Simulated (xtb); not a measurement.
xtb input (GFN1-xTB):

```bash
xtb mol.xyz --gfn 1 --opt tight --chrg 0 --uhf 0
```
mol.xyz:
```
4

In    -0.00000000     0.00000000    -0.00000000
H      0.72485163    -0.48871366     1.49348754
H     -0.38147619     1.66585159    -0.27234235
H     -0.34337544    -1.17713793    -1.22114519
```

Output:

```
           -------------------------------------------------
          |                Calculation Setup                |
           -------------------------------------------------

           -------------------------------------------------
          |                 G F N 1 - x T B                 |
           -------------------------------------------------

        Reference                      10.1021/acs.jctc.7b00118
      * Hamiltonian:
        H0-scaling (s, p, d)           1.850000    2.250000    2.000000
        zeta-weighting                 0.000000
      * Dispersion:
        s8                             2.400000
        a1                             0.630000
        a2                             5.000000
        s9                             0.000000
      * Repulsion:
        kExp                           1.500000
        rExp                           1.000000
      * Coulomb:
        alpha                          2.000000
        third order                    atomic
        anisotropic                    false
      * Halogen bond correction:
        rad-scale                      1.300000
        damping                        0.440000

          ...................................................
          :                      SETUP                      :
          :.................................................:
          :  # basis functions                  16          :
          :  # atomic orbitals                  15          :
          :  # shells                            9          :
          :  # electrons                         6          :
          :  # halogen bonds                     0          :
          :  max. iterations                   250          :
          :  Hamiltonian                  GFN1-xTB          :
          :  restarted?                      false          :
          :  GBSA solvation                  false          :
          :  PC potential                    false          :
          :  electronic temp.          300.0000000     K    :
          :  accuracy                    1.0000000          :
          :  -> integral cutoff          0.2500000E+02      :
          :  -> integral neglect         0.1000000E-07      :
          :  -> SCF convergence          0.1000000E-05 Eh   :
          :  -> wf. convergence          0.2000000E-04 e    :
          :  Broyden damping             0.4000000          :
          :  net charge                          0          :
          :  unpaired electrons                  0          :
          ...................................................

 iter      E             dE          RMSdq      gap      omega  full diag
   1     -3.1371484 -0.313715E+01  0.222E+00    7.48       0.0  T
   2     -3.1384006 -0.125215E-02  0.124E+00    7.36       1.0  T
   3     -3.1386390 -0.238452E-03  0.281E-01    7.23       1.0  T
   4     -3.1386693 -0.302461E-04  0.855E-02    7.28       1.0  T
   5     -3.1386773 -0.803768E-05  0.136E-03    7.26      36.8  T
   6     -3.1386773 -0.211933E-08  0.354E-05    7.26    1412.6  T
   7     -3.1386773 -0.288658E-13  0.811E-06    7.26    6168.9  T
[...]
 SCC (total)                   0 d,  0 h,  0 min,  0.001 sec
 SCC setup                      ...        0 min,  0.000 sec (  2.671%)
 Dispersion                     ...        0 min,  0.000 sec (  0.526%)
 classical contributions        ...        0 min,  0.000 sec (  0.238%)
 integral evaluation            ...        0 min,  0.001 sec ( 38.412%)
 iterations                     ...        0 min,  0.000 sec ( 14.586%)
 molecular gradient             ...        0 min,  0.001 sec ( 39.845%)
 printout                       ...        0 min,  0.000 sec (  3.069%)

         :::::::::::::::::::::::::::::::::::::::::::::::::::::
         ::                     SUMMARY                     ::
         :::::::::::::::::::::::::::::::::::::::::::::::::::::
         :: total energy              -3.126640783754 Eh    ::
         :: gradient norm              0.000070170330 Eh/a0 ::
         :: HOMO-LUMO gap              7.374940458623 eV    ::
         ::.................................................::
         :: SCC energy                -3.141247498324 Eh    ::
         :: -> electrostatic           0.004185721108 Eh    ::
         :: repulsion energy           0.015057582157 Eh    ::
         :: dispersion energy         -0.000450867587 Eh    ::
         :: halogen bond corr.         0.000000000000 Eh    ::
         :: add. restraining           0.000000000000 Eh    ::
         :: total charge               0.000000000000 e     ::
         :::::::::::::::::::::::::::::::::::::::::::::::::::::

           -------------------------------------------------
          |                Property Printout                |
           -------------------------------------------------

    * Orbital Energies and Occupations

         #    Occupation            Energy/Eh            Energy/eV
      -------------------------------------------------------------
         1        2.0000           -0.6580434             -17.9063
         2        2.0000           -0.4291978             -11.6791
         3        2.0000           -0.4291978             -11.6791 (HOMO)
         4                         -0.1581738              -4.3041 (LUMO)
         5                         -0.1320400              -3.5930
         6                         -0.1320400              -3.5930
         7                         -0.1318260              -3.5872
         8                         -0.1318260              -3.5872
         9                         -0.1257401              -3.4216
        10                         -0.0769390              -2.0936
        11                         -0.0431066              -1.1730
        12                         -0.0431066              -1.1730
        13                          0.1362996               3.7089
        14                          0.6315851              17.1863
        15                          0.6315851              17.1863
      -------------------------------------------------------------
                  HL-Gap            0.2710241 Eh            7.3749 eV
             Fermi-level           -0.2936858 Eh           -7.9916 eV

  Mulliken/CM5 charges         n(s)   n(p)   n(d)
     1In    0.32114  0.18615   1.532  1.122  0.025
     2H    -0.10705 -0.06205   1.107  0.000  0.000
     3H    -0.10705 -0.06205   1.107  0.000  0.000
     4H    -0.10705 -0.06205   1.107  0.000  0.000

Wiberg/Mayer (AO) data.
largest (>0.10) Wiberg bond orders for each atom

 ---------------------------------------------------------------------------
     #   Z sym  total        # sym  WBO       # sym  WBO       # sym  WBO
 ---------------------------------------------------------------------------
     1  49 In   2.355 --     3 H    0.785     2 H    0.785     4 H    0.785
     2   1 H    0.995 --     1 In   0.785     3 H    0.105     4 H    0.105
     3   1 H    0.995 --     1 In   0.785     2 H    0.105     4 H    0.105
     4   1 H    0.995 --     1 In   0.785     2 H    0.105     3 H    0.105
 ---------------------------------------------------------------------------

Topologies differ in total number of bonds
Writing topology from bond orders to xtbtopo.mol

 dipole moment from electron density (au)
     X       Y       Z
   0.0000   0.0000   0.0000  total (Debye):    0.000

           -------------------------------------------------
          |                Geometry Summary                 |
           -------------------------------------------------

      molecular mass/u    :      117.8419089
   center of mass at/Å    :        0.0000000       0.0000000       0.0000000
  moments of inertia/u·Å² :        0.4416956E+01   0.4416956E+01   0.8833912E+01
rotational constants/cm⁻¹ :        0.3816572E+01   0.3816572E+01   0.1908286E+01

 * 3 selected distances

     #   Z          #   Z                                           value/Å
Note: The following floating-point exceptions are signalling: IEEE_UNDERFLOW_FLAG IEEE_DENORMAL
normal termination of xtb
     1  49 In       2   1 H                                       1.7092217
     1  49 In       3   1 H                                       1.7092217 (max)
     1  49 In       4   1 H                                       1.7092217 (min)

 * 1 distinct bonds (by element types)

   Z      Z             #   av. dist./Å        max./Å        min./Å
   1 H   49 In          3     1.7092217     1.7092217     1.7092217

optimized geometry written to: xtbopt.xyz

           -------------------------------------------------
          | TOTAL ENERGY               -3.126640783754 Eh   |
          | GRADIENT NORM               0.000070170330 Eh/α |
          | HOMO-LUMO GAP               7.374940458623 eV   |
           -------------------------------------------------

------------------------------------------------------------------------
------------------------------------------------------------------------
 total:
 SCF:
 ANC optimizer:
```
